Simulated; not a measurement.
Reactions of C2H8FNOSi, SMILES `CN[SiH](F)OC`.

Program: an electronic-structure code. Geometries: PBE0-D4/def2-TZVP. ΔE: electronic, gas phase. CBS: MP2 limit from def2 TZ/QZ plus the TZ coupled-cluster correction, frozen cores. This one scheme is used for every species. DFT in def2-TZVPP. For Br, Ge, Se outer-core shells are correlated without core-valence functions, which leaves a few kJ/mol of doubt a bond. Scalar relativity is left out up to krypton. One conformer a species, not always the lowest.

| reaction | CCSD(T)/CBS(def2) (kJ/mol) |
| --- | --- |
| `CN[SiH](F)OC` → `CO[SiH2]F` + `C=N` | ? |
| `CN[SiH](F)OC` + H₂O → `CO[SiH](O)F` + CH₃NH₂ | -42 |
| `CN[SiH](F)OC` + `S[SiH2]Cl` → `CO[SiH](F)S[SiH2]Cl` + CH₃NH₂ | 3 |
| `CN[SiH](F)OC` + HBr → `CN[SiH](F)Br` + CH₃OH | ? |
| `CN[SiH](F)OC` → `CN[SiH2]F` + `C=O` | 221 |
| `CN[SiH](F)OC` + `C#CC=[Se]` → `C#C[SiH](F)OC` + `CNC=[Se]` | -22 |
| `CN[SiH](F)OC` + `N#CB(F)F` → `CO[SiH](F)C#N` + `CNB(F)F` | -61 |
| `CN[SiH](F)OC` + `[OH][GeH]([F])[F]` → `C[O][GeH]([F])[F]` + `CO[SiH](N)F` | 15 |
| `CN[SiH](F)OC` + CH₃SH → `CO[SiH](F)SC` + CH₃NH₂ | ? |
| `CN[SiH](F)OC` + `NC(F)[SiH2]Cl` → `CN[Si](F)(Cl)OC` + `NC(F)[SiH3]` | -11 |

Problem. Fill in the missing values. (Best estimate.)

Solution. The program gave: `CN[SiH](F)OC` → `CO[SiH2]F` + `C=N`: +198.3 kJ/mol; `CN[SiH](F)OC` + HBr → `CN[SiH](F)Br` + CH₃OH: +12.0 kJ/mol; `CN[SiH](F)OC` + CH₃SH → `CO[SiH](F)SC` + CH₃NH₂: +8.2 kJ/mol.

Largest T1 diagnostic: 0.016, for `CNC=[Se]`.

Wall times of runs on species here: PBE0-D4/def2-TZVP vibrational analysis (21 runs), 0.8 s to 3.4 min each. They ran on 2 to 4 threads of various AMD EPYC, Arm Neoverse and Intel Xeon processors (where recorded), plus one NVIDIA H100 GPU for one of the runs. Some shared hosts and GPUs; development build.
